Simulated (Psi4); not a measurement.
Interaction energy at the lowest point of the other level's approach curve of weakly bound pairs, at PBE-D3(BJ) and at SAPT0.

Values in kJ/mol, from Psi4. Where two bases are given, the first is that of PBE-D3(BJ). SAPT0 is a level with its own limits. The orientations were chosen at GFN2-xTB, which favours that level's own wells.

| system | basis | PBE-D3(BJ) | SAPT0 | PBE-D3(BJ) − SAPT0 |
|---|---|---|---|---|
| ClB(Cl)Cl.FF singlet | def2-TZVP / jun-cc-pVDZ | -1.5 | -0.4 | -1.1 |
| CC(C)=O.[SeH2] singlet | def2-TZVP / jun-cc-pVDZ | -10.6 | -10.2 | -0.4 |
| ClB(Cl)Cl.N#N singlet | def2-TZVP / jun-cc-pVDZ | -4.6 | -3.2 | -1.4 |
| C.C1CC1 singlet | def2-TZVP / jun-cc-pVDZ | -5.2 | -2.5 | -2.7 |
| C#C.O=C=O singlet | def2-TZVP / jun-cc-pVDZ | -8.8 | -8.1 | -0.7 |
| CC.F singlet | def2-TZVP / jun-cc-pVDZ | -6.9 | -3.0 | -3.9 |
| CCl.F[Si](F)(F)F singlet | def2-TZVP / jun-cc-pVDZ | -9.9 | -6.3 | -3.6 |
| CC.O=C=S singlet | def2-TZVP / jun-cc-pVDZ | -6.1 | -3.0 | -3.1 |
| O=S=O.[SiH3][SiH3] singlet | def2-TZVP / jun-cc-pVDZ | -8.1 | -4.5 | -3.5 |
| BrBr.O[SiH3] singlet | def2-TZVP / jun-cc-pVDZ | -3.3 | -0.9 | -2.5 |

The mean difference from SAPT0 is -2.3 kJ/mol (median -2.6) and the mean absolute one 2.3 kJ/mol (median 2.6); PBE-D3(BJ) lies above in 0 and below in 10 of 10 cases. It is closest for CC(C)=O.[SeH2] singlet (-0.4), C#C.O=C=O singlet (-0.7), ClB(Cl)Cl.FF singlet (-1.1) and furthest off for CC.F singlet (-3.9), CCl.F[Si](F)(F)F singlet (-3.6), O=S=O.[SiH3][SiH3] singlet (-3.5).
